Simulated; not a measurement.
The gradient vanishes at this geometry of trisilane (point group Cs).

```xyz
11

Si     1.5474     1.0375    -0.6251
Si     0.0095    -0.7257    -0.6452
Si    -1.5511    -0.4996     1.1004
H      2.5380     0.9052    -1.7274
H      0.8310     2.3324    -0.7807
H      2.2765     1.0552     0.6718
H      0.7365    -2.0187    -0.5042
H     -0.7017    -0.7454    -1.9545
H     -2.9327    -0.4091     0.5572
H     -1.2773     0.7339     1.8867
H     -1.4759    -1.6655     2.0209
```
Charge 0, spin multiplicity 1.

### Question
Is this stationary point a minimum or a saddle point for PBE0/def2-TZVP, restricted? Give the evidence from the Hessian.

### Answer
First-order saddle, 96i cm⁻¹. Harmonic wavenumbers (cm⁻¹): 96i, 94, 104, 313, 387, 431, 451, 466, 559, 576, 696, 705, 870, 881, 923, 937, 938, 941, 942, 2201, 2209, 2212, 2217, 2223, 2225, 2226, 2230. The lowest imaginary mode moves mainly H9, H11, H10. Stepping along it and relaxing lowers the energy by 0.91 kcal/mol: the bonds are kept (that point against this one: another conformation, H–Si–Si–Si torsions 59/60/180° against 1/59/60/119/120/180°), and the point group is then C2v (minimum).
